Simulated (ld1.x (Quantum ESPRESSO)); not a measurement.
## Rh: ultrasoft pseudisation with PBE, scalar-relativistic reference atom.

Input for ld1.x (Quantum ESPRESSO) 7.5:

```
&input
   title='Rh', zed=45., rel=1, dft='PBE', iswitch=3,
   config='[Kr] 4d8 5s0.5 5p0',
   nld=3, rlderiv=1.90, eminld=-8.0, emaxld=5.0, deld=0.04
 /
 &inputp
   pseudotype=3, tm=.true., lloc=-1, rcloc=0.95,
   nlcc=.false.,
   file_pseudopw='Rh.UPF', file_wfcaegen='ae.wfc', file_wfcncgen='nc.wfc', file_beta='beta', file_chi='chi', file_wfcusgen='us.wfc'
 /
6
4S  1  0   2.00   0.00  1.55  1.70  0.0
5S  2  0   0.50   0.00  1.55  1.70  0.0
4P  2  1   6.00   0.00  1.45  1.75  0.0
5P  3  1   0.00   0.00  1.45  1.75  0.0
4D  3  2   8.00   0.00  0.95  1.25  0.0
4D  3  2   0.00   0.45  0.95  1.25  0.0
 &test
   configts(1)='4s2 4p6 4d8 5s0.5 5p0'
 /
```

Command:

```bash
ld1.x < Rh.in > Rh.out
```

Output (shortened: banner, matrices, multipoles, cross overlaps and the repeated all-electron block are left out):

```
[... start of the log left out ...]
       (This warning will only be printed once per wavefunction)

       Zero norm: self consistency problem; state:  1 (l=  0, j=0.0)
       Zero norm: self consistency problem; state:  4 (l=  0, j=0.0)
       Zero norm: self consistency problem; state:  1 (l=  0, j=0.0)
       Zero norm: self consistency problem; state:  4 (l=  0, j=0.0)
       Zero norm: self consistency problem; state:  1 (l=  0, j=0.0)
       Zero norm: self consistency problem; state:  4 (l=  0, j=0.0)
       Zero norm: self consistency problem; state:  1 (l=  0, j=0.0)

       Warning: n=2, l=1 expected 0 nodes, found 2
       Setting wfc to zero for this iteration
       (This warning will only be printed once per wavefunction)

       Zero norm: self consistency problem; state:  2 (l=  1, j=0.0)

       Warning: n=3, l=2 expected 0 nodes, found 1
       Setting wfc to zero for this iteration
       (This warning will only be printed once per wavefunction)

       Zero norm: self consistency problem; state:  3 (l=  2, j=0.0)
       Zero norm: self consistency problem; state:  1 (l=  0, j=0.0)
       Zero norm: self consistency problem; state:  2 (l=  1, j=0.0)
       Zero norm: self consistency problem; state:  3 (l=  2, j=0.0)
       Zero norm: self consistency problem; state:  1 (l=  0, j=0.0)
       Zero norm: self consistency problem; state:  4 (l=  0, j=0.0)
       Zero norm: self consistency problem; state:  1 (l=  0, j=0.0)
       Zero norm: self consistency problem; state:  4 (l=  0, j=0.0)
       Zero norm: self consistency problem; state:  4 (l=  0, j=0.0)

 %%%%%%%%%%%%%%%%%%%%%%%%%%%%%%%%%%%%%%%%%%%%%%%%%%%%%%%%%%%%%%%%%%%%%%%%%%%%%%
     Error in routine chargeps (1):
     negative rho
 %%%%%%%%%%%%%%%%%%%%%%%%%%%%%%%%%%%%%%%%%%%%%%%%%%%%%%%%%%%%%%%%%%%%%%%%%%%%%%

     stopping ...
```

The run stopped because the pseudo-density turned negative during the self-consistent test, most likely because a state had been found with a wrong node count and its wave set to zero before.

The run took about 0.97 s on one core of a shared server CPU.
